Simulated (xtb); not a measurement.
xtb was given this input:
```
$ xtb mol.xyz --gfn 2 --chrg 1 --uhf 1 --gbsa acetonitrile --json

# file mol.xyz
2

P     -0.00000000    -0.00000000    -0.98493774
P      0.00000000     0.00000000     0.98493774
```

Problem. What does this run give for the total energy?

Solution. 
- total energy = -4.598676 Ha
